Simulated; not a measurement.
A set of 12 reactions (group exchange), with CCSD(T)/CBS values in kJ/mol:

| reaction | ΔE |
| --- | --- |
| `[SiH3][InH][SeH]` + `C[O][GeH2][CH3]` → `C[O][GeH]([CH3])[SeH]` + `[SiH3][InH2]` | 62.6 |
| `[SiH3][CH]([SiH3])[GaH2]` + `[CH3][AlH][SH]` → `[CH3][Al]([SiH3])[SH]` + `[SiH3][CH2][GaH2]` | 9.7 |
| `C=C(S)[SeH]` + `[CH3][Al]([OH])[F]` → `[OH][Al]([F])[CH2][SeH]` + `C=CS` | 6.7 |
| `CC(O)(Cl)I` + `CF` → `CC(O)(Cl)CF` + HI | -32.2 |
| `CN(C)BO` + `NC(F)[SiH3]` → `NC(F)([SiH3])BO` + `CNC` | 135.1 |
| `N#[C][Sn]([Cl])([C]#N)[C]#N` + `C#N` → `N#[C][Sn]([C]#N)([C]#N)[C]#N` + HCl | 77.0 |
| `O[SiH](F)[O][GaH2]` + CH₃NH₂ → `NC[SiH](O)F` + `[OH][GaH2]` | 146.5 |
| `CC[SiH2]C=S` + `[Cl][GeH3]` → `C[CH2][GeH2][Cl]` + `[SiH3]C=S` | 2.0 |
| `BCCOC` + `C[SiH2]Cl` → `B[SiH](C)Cl` + `CCOC` | 26.2 |
| `[ZnH][SiH]1[SiH2][Te]1` + `CCC(C)=O` → `CC[C](=O)[ZnH]` + `C[SiH]1[SiH2][Te]1` | 59.0 |
| `[SiH3][InH][SeH]` + `OBO` → `OB(O)[SiH3]` + `[SeH][InH2]` | 73.4 |
| `[GaH2][O][GeH3]` + `BOC` → `BO[CH2][GeH3]` + `[OH][GaH2]` | 53.9 |

Gas-phase electronic energies from the program, PBE0-D4/def2-TZVP geometries. CCSD(T)/CBS is the MP2 limit (def2-TZVPP, def2-QZVPP) plus CCSD(T) − MP2 in def2-TZVPP, frozen cores. This one scheme is used for every species. Functionals use def2-TZVPP. B3LYP here is the variant with VWN-RPA as its local correlation; programs differ in this. def2 core potentials past Kr. For Ga, Ge, I, In, Se, Sn, Te outer-core shells are correlated without core-valence functions, which leaves a few kJ/mol of doubt a bond. Scalar relativity is left out up to krypton. Each species was taken in one conformer, which may not be the lowest. Close contacts that the SMILES don't draw, and that count in the energies: Se···Al 2.74 Å in `[OH][Al]([F])[CH2][SeH]`; Ga···O 2.28 Å in `O[SiH](F)[O][GaH2]`.

(1) Give the mean, mean absolute and largest difference (level minus CCSD(T)/CBS, kJ/mol) for: PBE-D4, PBE0-D4, B3LYP-D4, ωB97X-V, ωB97M-V, B2PLYP, r2SCAN, B3LYP, MP2/def2-TZVPP, SCS-MP2/def2-TZVPP, HF/def2-QZVPP, MP2/def2-QZVPP, SCS-MP2/def2-QZVPP, HF/CBS(def2). (An estimate is asked.)

The largest T1 diagnostic in the set is 0.016, for `CC[C](=O)[ZnH]` (customary mark 0.02).

CCSD(T)/CBS is a level of theory with its own doubt, and the functionals carry their triple-zeta basis error, so these figures describe this set and don't rank the functionals.

## Answers

(1) The program gave:
```
             level  mean  mean absolute  largest
            PBE-D4  -4.3            7.2    -20.2
           PBE0-D4  -2.2            5.0    -11.0
          B3LYP-D4  -0.5            3.8     -6.3
           ωB97X-V  -2.2            4.2    -12.3
           ωB97M-V  -1.1            4.0    -10.9
            B2PLYP   0.3            2.6      6.8
            r2SCAN  -0.6            3.0     -7.7
             B3LYP  -1.0            3.7    -13.7
    MP2/def2-TZVPP   1.9            4.0      7.0
SCS-MP2/def2-TZVPP   1.4            3.7     10.1
     HF/def2-QZVPP   4.4            9.6     25.6
    MP2/def2-QZVPP   3.2            3.8      8.5
SCS-MP2/def2-QZVPP   2.6            3.5      8.7
      HF/CBS(def2)   4.4            9.6     25.8
```

Wall-clock times of runs on species here (2 to 14 atoms): PBE-D4/def2-TZVPP single point (46 runs), 0.25 to 17 s each on 2 to 4 threads, plus one NVIDIA H100 GPU for 4 of the runs; B3LYP-D4/def2-TZVPP single point (46 runs), 0.25 to 18 s each on 2 to 4 threads, plus one NVIDIA H100 GPU for 4 of the runs; wB97X-V/def2-TZVPP single point (46 runs), 0.6 to 23 s each on 2 to 4 threads, plus one NVIDIA H100 GPU for 4 of the runs; CCSD(T)/def2-QZVPP single point (9 runs), 0.95 s to 5.6 min each on 2 to 4 threads, plus one NVIDIA H100 GPU for 4 of the runs; PBE0-D4/def2-TZVP relaxation (46 runs), 0.65 s to 2.4 min each on 2 to 4 threads, plus one NVIDIA H100 GPU for 4 of the runs; PBE0-D4/def2-TZVP vibrational analysis (39 runs), 1.5 s to 5.2 min each on 2 to 4 threads. They ran on various AMD EPYC, Arm Neoverse and Intel Xeon processors (where recorded). Some hosts and some GPUs were shared, and the program was a development build.
